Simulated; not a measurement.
Isolated molecules relaxed with PBE0-D4/def2-TZVP; ΔE leaves out vibrations. CBS: MP2 limit from def2 TZ/QZ plus the TZ coupled-cluster correction, frozen cores. DFT in def2-TZVPP. B3LYP here is the variant with VWN-RPA as its local correlation; programs differ in this. For Ge outer-core shells are correlated without core-valence functions, which leaves a few kJ/mol of doubt a bond. Scalar relativity is left out up to krypton. Each species was taken in one conformer, which may not be the lowest.

Reaction (formal exchange of groups at the Si–C bond): `CC(=S)[SiH2]O` + `[SiH3][GeH3]` → `O[SiH2][SiH2][GeH3]` + `CC=S`

(1) Is it downhill or uphill in electronic energy at CCSD(T)/CBS, and by how much? (Best estimate.)

(2) What do these levels give: r2SCAN-D4, PBE0-D4, B3LYP-D4, B2PLYP, PBE, r2SCAN, SCS-MP2/def2-TZVPP, CCSD(T)/def2-TZVPP, MP2/def2-QZVPP, SCS-MP2/def2-QZVPP, HF/CBS(def2), MP2/CBS(def2)? (Best estimate.)

Largest T1 diagnostic among the species: 0.016.

## Answers

(1) The program gave: Uphill: ΔE = +11.1 kJ/mol.

(2) The calculation gave: r2SCAN-D4 11.0, PBE0-D4 4.8, B3LYP-D4 10.7, B2PLYP 11.5, PBE 3.6, r2SCAN 10.8, SCS-MP2/def2-TZVPP 14.5, CCSD(T)/def2-TZVPP 10.5, MP2/def2-QZVPP 17.2, SCS-MP2/def2-QZVPP 15.0, HF/CBS(def2) 7.6, MP2/CBS(def2) 17.2 kJ/mol.

In def2-TZVPP, CCSD(T) changes the Hartree–Fock value by +3.4 kJ/mol (the triples alone add +2.0 kJ/mol) and MP2 changes it by +9.6 kJ/mol. The D4 term adds +3.1 kJ/mol with B3LYP and +1.3 kJ/mol with PBE0; it sums over pairs of atoms, weighted by their polarisabilities, and B3LYP, whose exchange is more repulsive, gets the larger term.

Wall-clock times of runs on species here (7 to 12 atoms): PBE0-D4/def2-TZVPP single point (4 runs), 0.8 to 3.3 s each; B3LYP-D4/def2-TZVPP single point (4 runs), 1.2 to 5.5 s each; MP2/def2-QZVPP single point (4 runs), 5.5 to 23 s each; CCSD(T)/def2-TZVPP single point (4 runs), 10 s to 3.3 min each. They ran on 2 to 4 threads of various Arm Neoverse and Intel Xeon processors (where recorded). Some hosts were shared with other jobs. The program was a development build.
